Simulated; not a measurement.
The numbers below are computed, except where a source is named.
Polarisability of the rutherfordium ion Rf2+, [Rn] 5f14 7s2, at imaginary frequency. Level of theory: scalar-relativistic Kohn-Sham, PBE, spin-unpolarised, spherical densities, finite nucleus; Fermi nuclear charge, rms radius 5.95 fm (estimated from 0.836 A^(1/3) + 0.57 fm) (a radial shooting solver on a logarithmic mesh with Libxc functionals). Response by self-consistent Sternheimer equations with the Hartree and adiabatic LDA kernel, the relativistic mass of each level held fixed and spin-orbit coupling left out.

w (hartree),alpha1(iw) (bohr^3),alpha2(iw) (bohr^5)
0.00266,28.19,400.4
0.0143,28.14,394.2
0.0360,27.87,363.9
0.0697,27.05,298.0
0.118,25.18,220.9
0.186,21.90,161.1
0.280,17.47,119.8
0.413,12.83,88.00
0.605,8.934,60.88
0.892,6.066,38.65
1.35,4.004,22.38
2.12,2.467,11.70
3.59,1.319,5.243
6.94,0.5334,1.777
17.5,0.1222,0.3412

Static values: alpha1 = 28.19 bohr^3 (4.177 angstrom^3; uncoupled 48.40), alpha2 = 400.6 bohr^5, alpha3 = 2130 bohr^7. C6 = 244.5, C8 = 10420, triple-dipole C9 = 4669 atomic units. One-pole (London) frequency 4 C6 / (3 alpha1^2) = 0.410 hartree, against 0.746 for minus the highest occupied eigenvalue.

Run time: the calculation behind this took 2.5 s (wall time) on one thread (processor not recorded).
